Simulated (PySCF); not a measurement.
Species: C5H13O2P.
SMILES with atom numbers: `[CH3:1][CH2:2][P@H:3](=[O:4])[CH2:5][CH2:6][CH2:7][OH:8]` (hydrogens: H9, H10, H11 on C1; H12, H13 on C2; H14 on P3; H15, H16 on C5; H17, H18 on C6; H19, H20 on C7; H21 on O8)

The same species was optimised twice, with GFN2-xTB and with PBE0-D3(BJ)/def2-SVP (PySCF), and the same property calculations (PySCF, gas phase) were run on both structures.

```tsv
coordinate	GFN2-xTB	PBE0-D3(BJ)/def2-SVP	change
P3=O4 (Å)	1.469	1.510	+0.041
C2–P3 (Å)	1.836	1.818	-0.018
P3–C5 (Å)	1.836	1.819	-0.017
C7–O8 (Å)	1.398	1.392	-0.006
C5–C6 (Å)	1.528	1.530	+0.002
C6–C7 (Å)	1.536	1.534	-0.002
C1–C2 (Å)	1.522	1.523	+0.001
C1–C2–P3 (°)	109.4	111.9	+2.5
P3–C5–C6 (°)	112.6	114.9	+2.3
C5–C6–C7 (°)	112.1	113.3	+1.2
O4–P3–C5 (°)	114.3	113.2	-1.1
C2–P3–C5 (°)	107.1	107.6	+0.5
C2–P3–O4 (°)	113.3	112.9	-0.4
C6–C7–O8 (°)	113.2	112.9	-0.3
C1–C2–P3–O4 (°)	57	56	-1
C2–P3–C5–C6 (°)	-153	-170	-17
P3–C5–C6–C7 (°)	-46	-48	-2
C5–C6–C7–O8 (°)	-53	-43	+10
```

Rotational constants: A = 3194, B = 989.2, C = 899.6 MHz (GFN2-xTB) against A = 3002, B = 1022, C = 945.6 MHz (PBE0-D3(BJ)/def2-SVP). Point groups within 0.08 Å: C1 and C1.

On the GFN2-xTB structure: HOMO (eV) -7.41 [PBE0/pcSseg-1]; LUMO (eV) 0.91 [PBE0/pcSseg-1]; dipole (D) 4.96 [PBE0/pcSseg-1]; GIAO shielding of C1 (ppm) 181.0 [PBE0/pcSseg-1]; GIAO shielding of C2 (ppm) 157.8 [PBE0/pcSseg-1]; GIAO shielding of P3 (ppm) 316.7 [PBE0/pcSseg-1]; GIAO shielding of O4 (ppm) 263.5 [PBE0/pcSseg-1]; GIAO shielding of C5 (ppm) 159.0 [PBE0/pcSseg-1]; GIAO shielding of C6 (ppm) 156.3 [PBE0/pcSseg-1]; GIAO shielding of C7 (ppm) 124.2 [PBE0/pcSseg-1]; GIAO shielding of O8 (ppm) 307.5 [PBE0/pcSseg-1].

**Question.** What do these properties become on the PBE0-D3(BJ)/def2-SVP structure?

**Answer.** 
```tsv
property	level	on GFN2-xTB	on PBE0-D3(BJ)/def2-SVP	change
HOMO (eV)	PBE0/pcSseg-1	-7.41	-7.18	+0.23
LUMO (eV)	PBE0/pcSseg-1	0.91	0.79	-0.12
dipole (D)	PBE0/pcSseg-1	4.96	5.21	+0.25
energy, GFN2-xTB geometry as zero (kcal/mol)	PBE0/pcSseg-1	0.0	-3.5	-3.5
GIAO shielding of C1 (ppm)	PBE0/pcSseg-1	181.0	179.3	-1.7
GIAO shielding of C2 (ppm)	PBE0/pcSseg-1	157.8	158.4	+0.6
GIAO shielding of P3 (ppm)	PBE0/pcSseg-1	316.7	304.1	-12.6
GIAO shielding of O4 (ppm)	PBE0/pcSseg-1	263.5	254.7	-8.8
GIAO shielding of C5 (ppm)	PBE0/pcSseg-1	159.0	159.6	+0.6
GIAO shielding of C6 (ppm)	PBE0/pcSseg-1	156.3	155.6	-0.7
GIAO shielding of C7 (ppm)	PBE0/pcSseg-1	124.2	124.8	+0.6
GIAO shielding of O8 (ppm)	PBE0/pcSseg-1	307.5	303.4	-4.1
```

The heavy atoms differ by 0.218 Å rms after alignment. Among bonds between heavy atoms P3=O4 changes most (+0.041 Å). Changes are differences of the printed values. Neither structure is proved a minimum here.

Wall-clock times with 21 atoms in the input: PBE0/pcSseg-1 NMR shielding (2 runs), 38 to 64 s each; PBE0-D3(BJ)/def2-SVP geometry optimisation, 2.6 min. They ran on one thread of Arm Neoverse N1 or Arm Neoverse V1. This isn't a like-for-like benchmark. The hosts were shared, so the times are rough.
